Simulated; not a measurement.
Consider the formal exchange of groups at the Se–Al bond: `B[Se][AlH][CH3]` + ethanol → `B[Se]C(C)O` + `[CH3][AlH2]`.

Calculated with an electronic-structure code (gas phase, PBE0-D4/def2-TZVP geometries, no zero-point term in ΔE). CBS: MP2 limit from def2 TZ/QZ plus the TZ coupled-cluster correction, frozen cores. This one scheme is used for every species. For Se outer-core shells are correlated without core-valence functions, which leaves a few kJ/mol of doubt a bond. Scalar relativity is left out up to krypton. One conformer a species, not always the lowest. Close contacts that the SMILES don't draw, and that count in the energies: H···Al 1.94 Å in `B[Se][AlH][CH3]`.

```tsv
species	CCSD(T)/CBS(def2) energy (Eh)
`B[Se][AlH][CH3]`	-2709.23219
`CCO`	-154.88256
`B[Se]C(C)O`	-2580.99660
`[CH3][AlH2]`	-283.05813
```

(1) Work out ΔE.

Largest T1 diagnostic among the species: 0.014.

Results:

(1) ΔE = (-2580.99660) + (-283.05813) − (-2709.23219) − (-154.88256) = 0.06002 Eh = +157.6 kJ/mol.

In def2-TZVPP, CCSD(T) changes the Hartree–Fock value by +7.2 kJ/mol (the triples alone add +0.5 kJ/mol) and MP2 changes it by +10.2 kJ/mol. From PBE to PBE0 (25 % exact exchange), in def2-TZVPP and without D4, ΔE moves by +6.4 kJ/mol.

Wall times of runs on species here (7 to 12 atoms): PBE0-D4/def2-TZVPP single point (4 runs), 1.2 to 3.7 s each; CCSD(T)/def2-TZVPP single point (4 runs), 6 s to 5.7 min each. They ran on 2 to 4 threads of Arm Neoverse V1 or Arm Neoverse V2 (where recorded). Some hosts were shared with other jobs. The program was a development build.
